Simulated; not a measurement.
The same path of ClH + H4OSn (8 atoms, charge 0, multiplicity 1) was run 3 times with different band settings. Lost on the way: Sn1–H2, Cl7–H8. Made: Sn1–Cl7, H2–H8.

All numbers below come from RKS PBE0-D4/def2-SVP.

Relaxed end points:

```xyz
8
Properties=species:S:1:pos:R:3
Sn -0.373 -0.224 -0.013
H -0.723 -0.584 1.618
O 1.612 0.164 -0.164
H 2.178 -0.604 -0.018
H -1.083 1.198 -0.610
H -0.628 -1.579 -1.029
Cl 1.574 2.317 1.794
H 1.811 1.367 0.877
```

```xyz
8
Properties=species:S:1:pos:R:3
Sn -0.364 0.499 -0.629
H 2.167 -0.488 2.506
O 1.484 -0.177 -0.781
H 1.833 -0.486 0.064
H -0.614 1.441 -2.023
H -1.465 -0.762 -0.290
Cl -0.403 1.912 1.262
H 1.729 0.116 2.346
```

Common settings: optimiser quadratic models (default); start path through a guess of the saddle point; force threshold 0.05 eV/Å; iteration limit 60; end points relaxed.

| run | movable images | climbing image | spring |
| --- | --- | --- | --- |
| 1 | 9 | yes | 5.0 eV/Å² |
| 2 | 6 | no | 5.0 eV/Å² |
| 3 | 9 | yes | 0.5 eV/Å² |

Task: What does each run give, and how far can it be trusted?

Result: Run 1: converged after 25 iterations, highest image 1.545 eV above the first end. Neighbouring images differ by up to 1.4 eV, so the band resolves the path poorly. A vibrational analysis at the climbing image gives one clearly imaginary mode, 1014i cm⁻¹: a first-order saddle point.
Run 2: converged after 17 iterations, highest image 0.773 eV above the first end. No image climbed, so the highest image needn't sit at the top of the path. A band with more images between the same ends climbed to 1.55 eV, so this one has probably stepped over the top.
Run 3: converged after 17 iterations, highest image 1.546 eV above the first end. Neighbouring images differ by up to 1.5 eV, so the band resolves the path poorly. Another band between the same ends (9 images) ends at a top of the same energy, where a vibrational analysis finds 1 clearly imaginary mode.
The orbitals stay closed-shell, which can raise the energy where a bond breaks towards radicals; this wasn't checked here.

Wall times: PBE0-D4/def2-SVP vibrational analysis, 67 s; PBE0-D4/def2-SVP relaxation (2 runs, 8 atoms), 52 to 83 s each; PBE0-D4/def2-SVP path search (3 runs, 8 atoms), 3.4 to 7.3 min each. They ran on 2 threads of Arm Neoverse V1. Launch command: `dft run input.yaml --threads 2 --pin off --max-ram 3072MiB --backend cpu --events-out ev --progress --plain --runs-dir out`. Each time covers all that its run computed. The hosts were shared with other jobs. The program was a development build.
